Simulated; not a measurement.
Values are calculated unless marked as measured or tabulated.
All-electron atom: Rn4+ in [Hg] 6p2.

Code: a radial shooting solver on a logarithmic mesh with Libxc functionals. Model: scalar-relativistic Kohn-Sham, LDA (Slater exchange, Perdew-Wang correlation), spin-unpolarised, spherical densities, finite nucleus; Fermi nuclear charge, rms radius 5.6915 fm.

Energy parts (eV):
total: -640322.59
kinetic: 733515.97
electron-nucleus: -1602691.10
Hartree: 239896.46
exchange-correlation: -11043.92

Orbitals (lengths in bohr, moments of r in powers of bohr; <r^-3> diverges for s and p1/2; r(max) is where P^2 peaks):
orbital  occ.  eigenvalue (eV)    r(max)  <r^-3>      <r>
1s          2        -98521.33  0.009136       -  0.01505
2s          2        -17980.08   0.05346       -  0.06330
2p          6        -15266.63   0.04491   35820  0.05801
3s          2        -4442.804    0.1509       -   0.1633
3p          6        -3675.172    0.1520    8460   0.1660
3d         10        -2936.509    0.1239   994.8   0.1506
4s          2        -1091.798    0.3376       -   0.3569
4p          6        -840.2633    0.3578    2142   0.3819
4d         10        -563.2444    0.3622   225.6   0.3989
4f         14        -261.0915    0.3202   48.04   0.4070
5s          2        -245.3380    0.7189       -   0.7678
5p          6        -171.4650    0.7997   451.1   0.8689
5d         10         -89.6006    0.9333   35.28    1.066
5f          0         -24.9627     1.609   1.889    2.067
6s          2         -62.3333     1.600       -    1.741
6p          2         -45.1212     1.901   73.36    2.082
7s          0         -25.5649     3.383       -    3.498

The highest occupied level is 6p at -45.121 eV. Summed over all electrons, <r^2> = 42.19 bohr^2, which gives a Langevin (diamagnetic) susceptibility term of -33.4 x 10^-6 cm^3/mol. The density falls to 0.001 e/bohr^3 at r = 3.54 bohr. The electron density at the nucleus is 4.076e+06 e/bohr^3 (large components only). For comparison, the ionisation energy in NIST's Atomic Spectra Database is 53 eV (theoretical). In exact Kohn-Sham theory the highest level is minus the ionisation energy, but local and semilocal functionals leave it too shallow, through self-interaction and a potential that decays too fast; potentials with the right tail come closer.

Beside tabulated values, note that spin-unpolarised runs miss the spin-polarisation part of the exchange energy of open shells, and scalar-relativistic runs lack spin-orbit coupling.

The run behind this took 0.12 s (wall time) on one thread (processor not recorded).
